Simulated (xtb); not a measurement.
Someone meant to run GFN2-xTB in xtb on C2H7Al, singlet, at a GFN2-xTB geometry (such geometries of metal compounds can be far from the true shape).

xtb was given this input:
```
$ xtb mol.xyz --gfn 2 --chrg 0 --uhf 0 --json

# file mol.xyz
10

Al    0.66704122   -0.18290863   -0.55629905
C    -1.03320884   -3.16008331    0.98807911
H    -0.26648115   -4.92608802    0.21788510
H    -3.07683244   -3.20562149    0.64964589
H    -0.79702499   -3.26556767    3.04371165
C    -0.08580262    3.46692619   -0.05484592
H     1.28593943    4.64654352   -1.06809293
H    -0.01753006    4.05412317    1.93099064
H    -1.95889513    4.02126544   -0.74532932
H     2.87335718   -0.78790007   -2.39632251
```

Output, abridged:

```
   ID    Z sym.   atoms
    1   13 Al     1
    2    6 C      2, 6
    3    1 H      3-5, 7-10

           -------------------------------------------------
          |                Calculation Setup                |
           -------------------------------------------------

molecular fragmentation (1/2 indicates fragments):
1222222222
# atoms in fragment 1/2:     1     9
 fragment masses (1/2) :       26.98       31.08
CMA distance (Bohr)    :   2.925
constraining FC (au)   :  0.0500

           -------------------------------------------------
          |                 G F N 2 - x T B                 |
           -------------------------------------------------

          ...................................................
          :                      SETUP                      :
          :.................................................:
          :  # basis functions                  25          :
          :  # atomic orbitals                  24          :
          :  # shells                           14          :
          :  # electrons                        18          :
          :  max. iterations                   250          :
          :  Hamiltonian                  GFN2-xTB          :
          :  restarted?                      false          :
          :  GBSA solvation                  false          :
          :  PC potential                    false          :
          :  electronic temp.          300.0000000     K    :
          :  accuracy                    1.0000000          :
          :  -> integral cutoff          0.2500000E+02      :
          :  -> integral neglect         0.1000000E-07      :
          :  -> SCF convergence          0.1000000E-05 Eh   :
          :  -> wf. convergence          0.1000000E-03 e    :
          :  Broyden damping             0.4000000          :
          :  net charge                          0          :
          :  unpaired electrons                  0          :
          ...................................................

 iter      E             dE          RMSdq      gap      omega  full diag
   1     -5.2711972 -0.527120E+01  0.158E+01    0.02       0.0  T
   2     -3.0105468  0.226065E+01  0.198E+01    2.42       1.0  T
   3     -7.1264664 -0.411592E+01  0.114E+01    0.05       1.0  T
   4     -7.0962263  0.302401E-01  0.123E+01    0.05       1.0  T
   5     -7.6016970 -0.505471E+00  0.911E+00    0.07       1.0  T
[...]
         :: total energy              -7.827839554246 Eh    ::
[...]
     4   1 H        0.000    -0.005     7.846     5.122
     5   1 H        0.000    -0.007     7.923     5.147
     6   6 C        0.000    -0.167    56.842    13.251
     7   1 H        0.000    -0.011     8.125     5.212
     8   1 H        0.000    -0.005     7.846     5.122
     9   1 H        0.000    -0.007     7.923     5.147
    10   1 H        0.000    -0.146    18.647     7.896

 Mol. C6AA /au·bohr⁶  :       3317.339525
 Mol. C8AA /au·bohr⁸  :     133709.515115
 Mol. α(0) /au        :        122.552654

Wiberg/Mayer (AO) data.
largest (>0.10) Wiberg bond orders for each atom

 ---------------------------------------------------------------------------
     #   Z sym  total        # sym  WBO       # sym  WBO       # sym  WBO
 ---------------------------------------------------------------------------
     1  13 Al   1.230 --    10 H    0.573     6 C    0.221     2 C    0.221
     2   6 C    2.559 --     3 H    0.785     5 H    0.778     4 H    0.775
                             1 Al   0.221
     3   1 H    0.886 --     2 C    0.785
     4   1 H    0.873 --     2 C    0.775
     5   1 H    0.875 --     2 C    0.778
     6   6 C    2.559 --     7 H    0.785     9 H    0.778     8 H    0.775
                             1 Al   0.221
     7   1 H    0.886 --     6 C    0.785
     8   1 H    0.873 --     6 C    0.775
     9   1 H    0.875 --     6 C    0.778
    10   1 H    0.573 --     1 Al   0.573
 ---------------------------------------------------------------------------

Topologies differ in total number of bonds
Writing topology from bond orders to xtbtopo.mol

molecular dipole:
                 x           y           z       tot (Debye)
 q only:        0.267      -0.073      -0.223
   full:        0.211      -0.058      -0.176       0.712
molecular quadrupole (traceless):
                xx          xy          yy          xz          yz          zz
 q only:        5.399      -1.741     -12.449       5.423       2.451       7.050
  q+dip:        5.044      -1.774     -11.178       3.759       2.336       6.134
   full:        3.653      -0.661      -9.984       8.192       1.504       6.331

           -------------------------------------------------
          | TOTAL ENERGY               -7.827839554246 Eh   |
          | GRADIENT NORM               0.147420069407 Eh/α |
          | HOMO-LUMO GAP               0.143815241931 eV   |
           -------------------------------------------------

normal termination of xtb
```

**Question.** What went wrong, and how is it mended?

**Answer.** Coordinates in bohr were typed where the program reads ångström. The run ends without an error, but with the wrong result: -7.82784 Eh against -8.88454 Eh for the correct input (663.1 kcal/mol). Signs: gap 0.14 eV in place of 4.80 eV; gradient norm 0.147 Eh/bohr in place of 0.000 Eh/bohr. Mend: convert the coordinates to ångström or declare the unit.
```diff
-Al    0.66704122   -0.18290863   -0.55629905
-C    -1.03320884   -3.16008331    0.98807911
-H    -0.26648115   -4.92608802    0.21788510
-H    -3.07683244   -3.20562149    0.64964589
-H    -0.79702499   -3.26556767    3.04371165
-C    -0.08580262    3.46692619   -0.05484592
-H     1.28593943    4.64654352   -1.06809293
-H    -0.01753006    4.05412317    1.93099064
-H    -1.95889513    4.02126544   -0.74532932
-H     2.87335718   -0.78790007   -2.39632251
+Al     0.35298301    -0.09679108    -0.29438078
+C     -0.54675057    -1.67224407     0.52286895
+H     -0.14101575    -2.60677352     0.11529983
+H     -1.62818961    -1.69634184     0.34377780
+H     -0.42176746    -1.72806399     1.61066284
+C     -0.04540479     1.83461833    -0.02902321
+H      0.68048984     2.45884494    -0.56521044
+H     -0.00927651     2.14534959     1.02183624
+H     -1.03660266     2.12796203    -0.39441129
+H      1.52051514    -0.41693876    -1.26807926
```
